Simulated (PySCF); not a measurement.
Electrostatic solvation of a mixed set.

Computed with PySCF at PBE0/pcSseg-1, non-relativistic, each on one gas-phase PBE0-D3(BJ)/def2-SVP geometry that isn't relaxed in the solvent. The solvent is an IEF-PCM continuum (cavity from Bondi-type radii × 1.2). Only the electrostatic response of the medium enters.

Question: Order them by E(solvent) − E(gas) in methanol (ε = 32.61), most negative first (kJ/mol).
A. 4-nitrophenolate, `O=[N+]([O-])C1=CC=C([O-])C=C1`
B. `[OH:1][c:2]1[cH:3][cH:4][c:5]([Cl:6])[cH:7][n:8]1` with H–O1–C2–C3 180° (5-chloro-2-hydroxypyridine)
C. `C1C[C@H]2CC[C@@H]1C=C2`

Answer: A (-209.1), B (-23.1), C (-5.4).

| SMILES | charge | ΔE (kJ/mol) | polarisation term (kJ/mol) | HOMO shift (eV) | dipole gas (D) | dipole solvent (D) | atoms |
| --- | --- | --- | --- | --- | --- | --- | --- |
| O=[N+]([O-])c1ccc([O-])cc1 | -1 | -209.1 | -213.6 | -3.87 | – | – | 14 |
| Oc1ccc(Cl)cn1 | 0 | -23.1 | -25.1 | +0.04 | 0.82 | 1.12 | 12 |
| C1=C[C@H]2CC[C@@H]1CC2 | 0 | -5.4 | -5.8 | -0.03 | 0.27 | 0.47 | 20 |

The ion comes first with 209.1 kJ/mol, the neutral species gain 23.1 at most. The polarisation term is half the interaction of the solute with the induced surface charges. No dipole is given for ions, as it depends on the origin.

Run times: 6 timed runs behind this (PBE0/pcSseg-1 NMR shielding; inputs of 12 to 20 atoms) took 14 to 75 s of wall time each (median 27 s), on one thread of Arm Neoverse V1 or Arm Neoverse V2 (where recorded). Some hosts were shared, so the times are rough.
